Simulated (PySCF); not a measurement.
A survey of 29Si NMR shifts

[PySCF: coordinates at the GFN2-xTB level; shielding tensors at PBE0/pcSseg-1 (GIAO); single conformer; gas phase; non-relativistic; rapidly exchanging positions averaged]

Shieldings were converted by a linear fit to measured shifts: 29Si (scatter 8.9 ppm rms, 25.8 ppm with the 6 outliers that the fit left out vs TMS, solution or neat liquid). Occasional misses reach two or three times the rms, and more in compound classes unlike the fitted ones.

**Question.** Give the 29Si shifts of `CC[Si@@H](CF)CN[SiH3]`, `C/C=C\C=C/C[SiH3]`, `C=C1C=CO[SiH2]1`, `C[P@](=O)(C[SiH3])C(F)(F)F`, `c1csc([Si@H]2CC[SiH2]O2)c1`, `Oc1ccccc1[SiH2][SiH2]S`, `FCC[C@@]1([SiH3])CN[SiH2]N1`.

**Answer.** 
```tsv
compound	environment	δ (ppm)
[CH3:1][CH2:2][Si@@H:3]([CH2:4][F:5])[CH2:6][NH:7][SiH3:8]	Si3: silicon bonded to 3 C, H	-23.4
[CH3:1][CH2:2][Si@@H:3]([CH2:4][F:5])[CH2:6][NH:7][SiH3:8]	Si8: silicon bonded to N, 3 H	-52.0
C/C=C\C=C/C[SiH3]	silicon bonded to C, 3 H	-68.4
C=C1C=CO[SiH2]1	silicon bonded to C, O, 2 H, in a 5-membered ring	-20.1
C[P@](=O)(C[SiH3])C(F)(F)F	silicon bonded to C, 3 H	-71.1
[cH:1]1[cH:2][s:3][c:4]([Si@H:5]2[CH2:6][CH2:7][SiH2:8][O:9]2)[cH:10]1	Si5: silicon bonded to 2 C, O, H, in a 5-membered ring	-6.7
[cH:1]1[cH:2][s:3][c:4]([Si@H:5]2[CH2:6][CH2:7][SiH2:8][O:9]2)[cH:10]1	Si8: silicon bonded to C, O, 2 H, in a 5-membered ring	-9.2
[OH:1][c:2]1[cH:3][cH:4][cH:5][cH:6][c:7]1[SiH2:8][SiH2:9][SH:10]	Si9: silicon bonded to S, Si, 2 H	-55.5
[OH:1][c:2]1[cH:3][cH:4][cH:5][cH:6][c:7]1[SiH2:8][SiH2:9][SH:10]	Si8: silicon bonded to C, Si, 2 H	-68.2
[F:1][CH2:2][CH2:3][C@@:4]1([SiH3:5])[CH2:6][NH:7][SiH2:8][NH:9]1	Si8: silicon bonded to 2 N, 2 H, in a 5-membered ring	-30.1
[F:1][CH2:2][CH2:3][C@@:4]1([SiH3:5])[CH2:6][NH:7][SiH2:8][NH:9]1	Si5: silicon bonded to C, 3 H	-53.5
```

Cost: 7 timed runs behind this (PBE0/pcSseg-1 NMR shielding; inputs of 12 to 22 atoms) needed 8.4 s to 1.8 min of wall time each (median 59 s), on one thread of various AMD EPYC and Arm Neoverse processors (where recorded). Some hosts were shared, so the times are rough.
